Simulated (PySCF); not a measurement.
PySCF input for Ga(H)(F)2(NH3) (F₂GaH₄N), SMILES N.[F][GaH][F] (of its parts, which are bonded in the computed structure), neutral, multiplicity 1, r2SCAN/def2-TZVP. Geometry: ωB97X-D3(BJ)/def2-SVP.

```python
import numpy as np
from pyscf import gto, scf, dft, lo
from pyscf.data import radii
from pyscf.prop.polarizability import rks as pol

mol = gto.M(
    atom='''
    Ga    0.26118249    0.34532883   -0.00000000
    H     0.51854218    1.87745116   -0.00000000
    F     0.56567438   -0.61420997    1.46420911
    F     0.56567438   -0.61420998   -1.46420910
    N    -1.78212759   -0.11239263    0.00000000
    H    -2.46377173    0.64665674   -0.00000000
    H    -1.92933661   -0.69338681    0.82872870
    H    -1.92933662   -0.69338680   -0.82872871
    ''',
    basis='def2-TZVP',
    charge=0,
    spin=0,
    symmetry=True,
    max_memory=1600,
    verbose=4,
)
mf = dft.RKS(mol, xc='r2scan').density_fit(auxbasis='def2-universal-jkfit')
mf.grids.level = 4
mf.conv_tol = 1e-10
mf.max_cycle = 100
mf.kernel()
mf.analyze()

# [left out here: the lines that compute and print the populations, bond orders, multipoles, ESP charges and polarizability]
```

Output:

```
PySCF version 2.14.0

[INPUT] verbose = 4
[INPUT] num. atoms = 8
[INPUT] num. electrons = 60
[INPUT] charge = 0
[INPUT] spin (= nelec alpha-beta = 2S) = 0
[INPUT] symmetry True subgroup None
[INPUT] Mole.unit = angstrom
[INPUT] Symbol           X                Y                Z      unit          X                Y                Z       unit  Magmom
[INPUT]  1 Ga     0.261182490000   0.345328830000   0.000000000000 AA    0.493563374632   0.652576911616   0.000000000000 Bohr   0.0
[INPUT]  2 H      0.518542180000   1.877451160000   0.000000000000 AA    0.979902704235   3.547868504647   0.000000000000 Bohr   0.0
[INPUT]  3 F      0.565674380000  -0.614209970000   1.464209110000 AA    1.068969653883  -1.160688626277   2.766954206993 Bohr   0.0
[INPUT]  4 F      0.565674380000  -0.614209980000  -1.464209100000 AA    1.068969653883  -1.160688645175  -2.766954188096 Bohr   0.0
[INPUT]  5 N     -1.782127590000  -0.112392630000   0.000000000000 AA   -3.367733064131  -0.212391289120   0.000000000000 Bohr   0.0
[INPUT]  6 H     -2.463771730000   0.646656740000   0.000000000000 AA   -4.655853803146   1.222004135204   0.000000000000 Bohr   0.0
[INPUT]  7 H     -1.929336610000  -0.693386810000   0.828728700000 AA   -3.645917794997  -1.310311169286   1.566070274567 Bohr   0.0
[INPUT]  8 H     -1.929336620000  -0.693386800000  -0.828728710000 AA   -3.645917813894  -1.310311150389  -1.566070293464 Bohr   0.0

nuclear repulsion = 314.670627195153
point group symmetry = Cs
symmetry origin: [3.77945225e-09 1.88972611e-09 2.51963487e-09]
symmetry axis x: [1.00000000e+00 2.97902411e-09 1.99920092e-08]
symmetry axis y: [ 2.97902404e-09 -1.00000000e+00  3.06926305e-09]
symmetry axis z: [-1.99920092e-08  3.06926313e-09  1.00000000e+00]
num. orbitals of irrep A' = 100
num. orbitals of irrep A" = 65
number of shells = 65
number of NR pGTOs = 270
number of NR cGTOs = 165
basis = def2-TZVP
ecp = {}


[settings echo left out]
init E= -2181.24143179536
[...]
MO #91 (A' #58), energy= 2.12977216770904 occ= 0
MO #92 (A" #34), energy= 2.14499102387357 occ= 0
MO #93 (A" #35), energy= 2.21877237334776 occ= 0
MO #94 (A' #59), energy= 2.22313622796704 occ= 0
MO #95 (A' #60), energy= 2.27708194931824 occ= 0
MO #96 (A" #36), energy= 2.2917175716648 occ= 0
MO #97 (A' #61), energy= 2.33820236523614 occ= 0
MO #98 (A' #62), energy= 2.34984106774258 occ= 0
MO #99 (A" #37), energy= 2.38260894625918 occ= 0
MO #100 (A' #63), energy= 2.42569214336396 occ= 0
MO #101 (A' #64), energy= 2.44912624827428 occ= 0
MO #102 (A" #38), energy= 2.45497892968179 occ= 0
MO #103 (A' #65), energy= 2.47361864384143 occ= 0
MO #104 (A' #66), energy= 2.55656753825135 occ= 0
MO #105 (A" #39), energy= 2.5808996363792 occ= 0
MO #106 (A' #67), energy= 2.610909159341 occ= 0
MO #107 (A' #68), energy= 2.63127344145301 occ= 0
MO #108 (A' #69), energy= 2.6755912216315 occ= 0
MO #109 (A" #40), energy= 2.70405045967778 occ= 0
MO #110 (A" #41), energy= 2.74259038690252 occ= 0
MO #111 (A' #70), energy= 2.85115115348969 occ= 0
MO #112 (A' #71), energy= 3.10498594478685 occ= 0
MO #113 (A" #42), energy= 3.2276051630046 occ= 0
MO #114 (A' #72), energy= 3.23151485091288 occ= 0
MO #115 (A" #43), energy= 3.36005093458711 occ= 0
MO #116 (A' #73), energy= 3.38944363483326 occ= 0
MO #117 (A' #74), energy= 3.40353799557431 occ= 0
MO #118 (A" #44), energy= 3.44033148207437 occ= 0
MO #119 (A' #75), energy= 3.44747318629876 occ= 0
MO #120 (A" #45), energy= 3.47468389104063 occ= 0
MO #121 (A' #76), energy= 3.7475785116208 occ= 0
MO #122 (A' #77), energy= 3.92419450109374 occ= 0
MO #123 (A" #46), energy= 3.96915274628505 occ= 0
MO #124 (A' #78), energy= 4.01911905045899 occ= 0
MO #125 (A" #47), energy= 4.27486222661027 occ= 0
MO #126 (A' #79), energy= 4.28044419606617 occ= 0
MO #127 (A" #48), energy= 4.41262267077477 occ= 0
MO #128 (A' #80), energy= 4.41568804167809 occ= 0
MO #129 (A" #49), energy= 4.44917100156535 occ= 0
MO #130 (A' #81), energy= 4.69082633681007 occ= 0
MO #131 (A" #50), energy= 4.81593570487232 occ= 0
MO #132 (A" #51), energy= 4.87628149514516 occ= 0
MO #133 (A' #82), energy= 4.91211637030862 occ= 0
MO #134 (A' #83), energy= 5.09881916859177 occ= 0
MO #135 (A' #84), energy= 5.36152091571412 occ= 0
MO #136 (A' #85), energy= 5.41545171448632 occ= 0
MO #137 (A" #52), energy= 5.42008611224108 occ= 0
MO #138 (A' #86), energy= 5.83006936644576 occ= 0
MO #139 (A" #53), energy= 7.02560599650071 occ= 0
MO #140 (A" #54), energy= 7.03163825874574 occ= 0
MO #141 (A' #87), energy= 7.03623871303898 occ= 0
MO #142 (A" #55), energy= 7.03635827933171 occ= 0
MO #143 (A' #88), energy= 7.03706523365439 occ= 0
MO #144 (A" #56), energy= 7.04164155369353 occ= 0
MO #145 (A' #89), energy= 7.05075593996313 occ= 0
MO #146 (A' #90), energy= 7.05843077468651 occ= 0
MO #147 (A' #91), energy= 7.06197621898554 occ= 0
MO #148 (A" #57), energy= 7.06858591428892 occ= 0
MO #149 (A' #92), energy= 7.06874654005153 occ= 0
MO #150 (A" #58), energy= 7.08141840074048 occ= 0
MO #151 (A' #93), energy= 7.11117456550557 occ= 0
MO #152 (A" #59), energy= 7.11472050666084 occ= 0
MO #153 (A" #60), energy= 8.39892900163848 occ= 0
MO #154 (A" #61), energy= 8.41638112563076 occ= 0
MO #155 (A' #94), energy= 8.44626988808633 occ= 0
MO #156 (A' #95), energy= 8.46058711475624 occ= 0
MO #157 (A' #96), energy= 8.65147910185892 occ= 0
MO #158 (A' #97), energy= 8.66854338131115 occ= 0
MO #159 (A" #62), energy= 8.70264229960359 occ= 0
MO #160 (A" #63), energy= 8.72850338439306 occ= 0
MO #161 (A' #98), energy= 8.94357880900075 occ= 0
MO #162 (A" #64), energy= 8.9776158431875 occ= 0
MO #163 (A' #99), energy= 31.6530477095697 occ= 0
MO #164 (A" #65), energy= 56.9170801757019 occ= 0
MO #165 (A' #100), energy= 56.9389067908328 occ= 0
 ** Mulliken pop on meta-lowdin orthogonal AOs  **
 ** Mulliken pop  **
pop of  0 Ga 1s           1.99997
pop of  0 Ga 2s           1.99963
pop of  0 Ga 3s           1.99623
pop of  0 Ga 4s           0.86089
pop of  0 Ga 5s           0.00975
pop of  0 Ga 6s           0.00074
pop of  0 Ga 2px          1.99996
pop of  0 Ga 2py          1.99996
pop of  0 Ga 2pz          1.99996
pop of  0 Ga 3px          1.99984
pop of  0 Ga 3py          1.99988
pop of  0 Ga 3pz          1.99985
pop of  0 Ga 4px          0.33331
pop of  0 Ga 4py          0.57307
pop of  0 Ga 4pz          0.29577
pop of  0 Ga 5px          0.00526
pop of  0 Ga 5py          0.01453
pop of  0 Ga 5pz          0.01409
pop of  0 Ga 6px          0.00013
pop of  0 Ga 6py          0.00030
pop of  0 Ga 6pz          0.00019
pop of  0 Ga 3dxy         1.99825
pop of  0 Ga 3dyz         1.99752
pop of  0 Ga 3dz^2        1.99871
pop of  0 Ga 3dxz         1.99900
pop of  0 Ga 3dx2-y2      1.99778
pop of  0 Ga 4dxy         0.00164
pop of  0 Ga 4dyz         0.00258
pop of  0 Ga 4dz^2        0.00525
pop of  0 Ga 4dxz         0.00350
pop of  0 Ga 4dx2-y2      0.00422
pop of  0 Ga 5dxy         0.00160
pop of  0 Ga 5dyz         0.00116
pop of  0 Ga 5dz^2        0.00242
pop of  0 Ga 5dxz         0.00273
pop of  0 Ga 5dx2-y2      0.00178
pop of  0 Ga 6dxy         0.00043
pop of  0 Ga 6dyz         0.00034
pop of  0 Ga 6dz^2        0.00022
pop of  0 Ga 6dxz         0.00044
pop of  0 Ga 6dx2-y2      0.00046
pop of  0 Ga 4f-3         0.00057
pop of  0 Ga 4f-2         0.00078
pop of  0 Ga 4f-1         0.00099
pop of  0 Ga 4f+0         0.00150
pop of  0 Ga 4f+1         0.00070
pop of  0 Ga 4f+2         0.00070
pop of  0 Ga 4f+3         0.00029
pop of  1 H 1s            1.09383
pop of  1 H 2s            0.00269
pop of  1 H 3s            0.00096
pop of  1 H 2px           0.00023
pop of  1 H 2py           0.00242
pop of  1 H 2pz           0.00014
pop of  2 F 1s            1.99996
pop of  2 F 2s            1.86657
pop of  2 F 3s            0.00179
pop of  2 F 4s            0.00032
pop of  2 F 5s            0.00002
pop of  2 F 2px           1.93101
pop of  2 F 2py           1.89610
pop of  2 F 2pz           1.83905
pop of  2 F 3px           0.00218
pop of  2 F 3py           0.00224
pop of  2 F 3pz           0.00137
pop of  2 F 4px           0.00020
pop of  2 F 4py           0.00027
pop of  2 F 4pz           0.00046
pop of  2 F 3dxy          0.00032
pop of  2 F 3dyz          0.00141
pop of  2 F 3dz^2         0.00110
pop of  2 F 3dxz          0.00065
pop of  2 F 3dx2-y2       0.00034
pop of  2 F 4dxy          0.00005
pop of  2 F 4dyz          0.00027
pop of  2 F 4dz^2         0.00018
pop of  2 F 4dxz          0.00010
pop of  2 F 4dx2-y2       0.00005
pop of  2 F 4f-3          0.00000
pop of  2 F 4f-2          0.00001
pop of  2 F 4f-1          0.00003
pop of  2 F 4f+0          0.00002
pop of  2 F 4f+1          0.00001
pop of  2 F 4f+2          0.00002
pop of  2 F 4f+3          0.00000
pop of  3 F 1s            1.99996
pop of  3 F 2s            1.86657
pop of  3 F 3s            0.00179
pop of  3 F 4s            0.00032
pop of  3 F 5s            0.00002
pop of  3 F 2px           1.93101
pop of  3 F 2py           1.89610
pop of  3 F 2pz           1.83905
pop of  3 F 3px           0.00218
pop of  3 F 3py           0.00224
pop of  3 F 3pz           0.00137
pop of  3 F 4px           0.00020
pop of  3 F 4py           0.00027
pop of  3 F 4pz           0.00046
pop of  3 F 3dxy          0.00032
pop of  3 F 3dyz          0.00141
pop of  3 F 3dz^2         0.00110
pop of  3 F 3dxz          0.00065
pop of  3 F 3dx2-y2       0.00034
pop of  3 F 4dxy          0.00005
pop of  3 F 4dyz          0.00027
pop of  3 F 4dz^2         0.00018
pop of  3 F 4dxz          0.00010
pop of  3 F 4dx2-y2       0.00005
pop of  3 F 4f-3          0.00000
pop of  3 F 4f-2          0.00001
pop of  3 F 4f-1          0.00003
pop of  3 F 4f+0          0.00002
pop of  3 F 4f+1          0.00001
pop of  3 F 4f+2          0.00002
pop of  3 F 4f+3          0.00000
pop of  4 N 1s            1.99992
pop of  4 N 2s            1.33962
pop of  4 N 3s            0.00151
pop of  4 N 4s            0.00186
pop of  4 N 5s            0.00012
pop of  4 N 2px           1.53496
pop of  4 N 2py           1.31633
pop of  4 N 2pz           1.27906
pop of  4 N 3px           0.00419
pop of  4 N 3py           0.00204
pop of  4 N 3pz           0.00082
pop of  4 N 4px           0.00079
pop of  4 N 4py           0.00077
pop of  4 N 4pz           0.00085
pop of  4 N 3dxy          0.00173
pop of  4 N 3dyz          0.00173
pop of  4 N 3dz^2         0.00078
pop of  4 N 3dxz          0.00090
pop of  4 N 3dx2-y2       0.00052
pop of  4 N 4dxy          0.00004
pop of  4 N 4dyz          0.00001
pop of  4 N 4dz^2         0.00004
pop of  4 N 4dxz          0.00011
pop of  4 N 4dx2-y2       0.00004
pop of  4 N 4f-3          0.00020
pop of  4 N 4f-2          0.00001
pop of  4 N 4f-1          0.00104
pop of  4 N 4f+0          0.00002
pop of  4 N 4f+1          0.00004
pop of  4 N 4f+2          0.00007
pop of  4 N 4f+3          0.00031
pop of  5 H 1s            0.72558
pop of  5 H 2s            0.00566
pop of  5 H 3s            0.00415
pop of  5 H 2px           0.00088
pop of  5 H 2py           0.00076
pop of  5 H 2pz           0.00016
pop of  6 H 1s            0.71357
pop of  6 H 2s            0.00593
pop of  6 H 3s            0.00427
pop of  6 H 2px           0.00078
pop of  6 H 2py           0.00038
pop of  6 H 2pz           0.00061
pop of  7 H 1s            0.71357
pop of  7 H 2s            0.00593
pop of  7 H 3s            0.00427
pop of  7 H 2px           0.00078
pop of  7 H 2py           0.00038
pop of  7 H 2pz           0.00061
 [note: PySCF takes these on meta-Lowdin orbitals]
 ** Mulliken atomic charges  **
charge of    0Ga =      0.87115
charge of    1H =     -0.10027
charge of    2F =     -0.54610
charge of    3F =     -0.54610
charge of    4N =     -0.49042
charge of    5H =      0.26281
charge of    6H =      0.27446
charge of    7H =      0.27446
Dipole moment(X, Y, Z, Debye): -5.74475,  1.20717, -0.00000
Mulliken charges [ 0.6609 -0.0953 -0.436  -0.436  -0.5486  0.2756  0.2897  0.2897] spin [0. 0. 0. 0. 0. 0. 0. 0.]
lowdin charges [-0.0165 -0.101  -0.1656 -0.1656 -0.0972  0.1736  0.1862  0.1862] spin [0. 0. 0. 0. 0. 0. 0. 0.]
meta_lowdin charges [ 0.8711 -0.1003 -0.5461 -0.5461 -0.4904  0.2628  0.2745  0.2745] spin [0. 0. 0. 0. 0. 0. 0. 0.]
IAO charges [ 1.0367 -0.1741 -0.5752 -0.5752 -0.6282  0.2981  0.3089  0.3089] spin [0. 0. 0. 0. 0. 0. 0. 0.]
bond order Ga1-H2: Mayer 0.943, Wiberg (Lowdin) 0.944
bond order Ga1-F3: Mayer 0.908, Wiberg (Lowdin) 1.446
bond order Ga1-F4: Mayer 0.908, Wiberg (Lowdin) 1.446
bond order Ga1-N5: Mayer 0.468, Wiberg (Lowdin) 0.762
bond order N5-H6: Mayer 0.914, Wiberg (Lowdin) 0.961
bond order N5-H7: Mayer 0.904, Wiberg (Lowdin) 0.942
bond order N5-H8: Mayer 0.904, Wiberg (Lowdin) 0.942
dipole / D [-5.7448  1.2072 -0.    ] traceless quadrupole (Buckingham) / D A [[ 14.0861   2.7399   0.    ]
 [  2.7399  -3.3308  -0.    ]
 [  0.      -0.     -10.7553]]
ESP charges [ 0.9146 -0.2257 -0.4662 -0.4662 -0.887   0.3671  0.3818  0.3818]
Isotropic polarizability 35.8689595265
Polarizability anisotropy 2.44758431754
 [note: both in bohr^3. PySCF forms this anisotropy from the diagonal elements only (36.91, 36.44, 34.26); the tensor also has xy = 1.72 in this frame, so the true, rotation-invariant anisotropy is larger]
```

The calculation finished and met its thresholds.

Cost: around 2.0 core-minutes (rough).
